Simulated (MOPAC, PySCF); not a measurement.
[Ag(H2O)(CN)], neutral singlet in the gas phase. 

Cartesian coordinates (Å):
```xyz
6

Ag     0.0146    -0.0380     0.0377
O     -0.6925     1.4524    -1.3871
H     -0.8246     1.1493    -2.2968
H     -0.1707     2.2648    -1.4545
C      0.6775    -1.3954     1.3208
N      1.0733    -2.1968     2.0750
```
Charge 0, multiplicity 1.

All levels are single points at this geometry (r2SCAN-D4/def2-SVP); Pople sets use spherical d functions. Orbital energies aren't observables, and empty levels follow the basis.

B3LYP/LANL2DZ in PySCF gives dipole (D) = 11.09.

Task: Estimate the dipole (D) from each of these levels: B3LYP-D3(BJ)/def2-TZVP in PySCF; PBE-D3(BJ)/def2-TZVP in PySCF; TPSSh-D3(BJ)/def2-TZVP in PySCF; B3LYP/6-311+G** (LANL2DZ on Ag) in PySCF; B3LYP/6-31G* (LANL2DZ on Ag) in PySCF; BP86/6-31G* (LANL2DZ on Ag) in PySCF; M06-2X/6-31G* (LANL2DZ on Ag) in PySCF; PBE/6-31G* (LANL2DZ on Ag) in PySCF; SVWN5/6-31G* (LANL2DZ on Ag) in PySCF; HF/6-31G* (LANL2DZ on Ag) in PySCF; PM6 in MOPAC; PM7 in MOPAC.

Result: 
| level | dipole (D) |
|---|---|
| B3LYP-D3(BJ)/def2-TZVP in PySCF | 10.76 |
| PBE-D3(BJ)/def2-TZVP in PySCF | 10.43 |
| TPSSh-D3(BJ)/def2-TZVP in PySCF | 10.75 |
| B3LYP/6-311+G** (LANL2DZ on Ag) in PySCF | 10.88 |
| B3LYP/6-31G* (LANL2DZ on Ag) in PySCF | 10.56 |
| BP86/6-31G* (LANL2DZ on Ag) in PySCF | 10.27 |
| M06-2X/6-31G* (LANL2DZ on Ag) in PySCF | 10.83 |
| PBE/6-31G* (LANL2DZ on Ag) in PySCF | 10.23 |
| SVWN5/6-31G* (LANL2DZ on Ag) in PySCF | 10.25 |
| HF/6-31G* (LANL2DZ on Ag) in PySCF | 11.63 |
| PM6 in MOPAC | 9.31 |
| PM7 in MOPAC | 10.49 |
